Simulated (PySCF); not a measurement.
**How methods differ on the ionisation energy of Mt¹⁰⁰⁺**

Mt¹⁰⁰⁺ [He] 2s2 2p5 [2p1/2^2 2p3/2^3, M_J = 3/2] → Mt¹⁰¹⁺ [He] 2s2 2p4 [2p1/2^2 2p3/2^2, M_J = 2], as a difference of total energies. Computed with PySCF 2.14 in an even-tempered Gaussian basis (15 s from 120 bohr⁻², ratio 2.4; 14 p from 150 bohr⁻², ratio 2.4; 5 d from 500 bohr⁻², ratio 2.6; 4 f from 750 bohr⁻², ratio 2.6), with the two-component X2C-1e Hamiltonian. Correlated levels: nothing frozen; the 18 highest virtual spinors dropped. "Screened" scales the spin-orbit matrix elements by Boettger's factors to mimic the two-electron term; Breit and QED terms are absent.

| method | ionisation energy (eV) |
| --- | --- |
| GHF (spin-free) | 39429.7 |
| GMP2 (spin-free) | 39431.8 |
| GHF (screened spin-orbit) | 37243.0 |
| GMP2 (screened spin-orbit) | 37244.9 |

For this ion Breit and QED terms and the two-electron picture change, all absent here, outweigh the correlation shift from GHF to GMP2.

The spin-free rows relax to the high-spin LS determinant and lack the spin-orbit shift.

The labels give the starting determinants; with spin-orbit coupling the two ends relaxed to ⟨J²⟩ = 3.75, ⟨L²⟩ = 2.18, ⟨S²⟩ = 0.93 and ⟨J²⟩ = 6.00, ⟨L²⟩ = 3.44, ⟨S²⟩ = 1.46.

For comparison: 37200 ± 500 eV (theoretical estimate listed by NIST; NIST Atomic Spectra Database, ionization energies).
